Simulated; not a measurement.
Reactions of `BNC(C)F`.

Computed with an electronic-structure code on PBE0-D4/def2-TZVP structures; ΔE is electronic, products minus reactants. CCSD(T)/CBS is the MP2 limit (def2-TZVPP, def2-QZVPP) plus CCSD(T) − MP2 in def2-TZVPP, frozen cores. This one scheme is used for every species. Functionals use def2-TZVPP. One conformer a species, not always the lowest.

```tsv
reaction	CCSD/CBS(def2) (eV)	HF/CBS(def2) (eV)	PBE-D4 (eV)
`BNC(C)F` + `[SiH3]S` → `CC(F)S[SiH3]` + `BN`	0.17	0.31	0.08
`BNC(C)F` + `CB([SiH3])[SiH3]` → `B[SiH2]B(C)[SiH3]` + `CC(N)F`	1.59	1.69	1.49
`BNC(C)F` → `CN(C)BF`	-1.55	-1.53	-1.48
`BNC(C)F` → `CC(N)BF`	-0.38	-0.32	-0.29
`BNC(C)F` → `BCC(N)F`	1.43	1.42	1.45
`BNC(C)F` + `CN[SiH3]` → `BN(C)[SiH3]` + `CC(N)F`	-0.08	0.00	-0.09
`BNC(C)F` + CH₃OH → `COC(C)F` + `BN`	-0.11	-0.17	-0.14
```

Problem. Give the CCSD(T)/CBS values in the same order. (An estimate is asked.)

Solution. The calculation gave: 0.14, 1.58, -1.54, -0.37, 1.45, -0.10, -0.11 eV.

Largest T1 diagnostic: 0.015, for `B[SiH2]B(C)[SiH3]`.

Wall times of runs on species here: CCSD(T)/def2-TZVPP single point (14 runs), 2.1 s to 11 min each. They ran on 2 to 4 threads of various AMD EPYC, Arm Neoverse and Intel Xeon processors (where recorded), plus one NVIDIA H100 GPU for one of the runs. Some shared hosts and GPUs; development build.
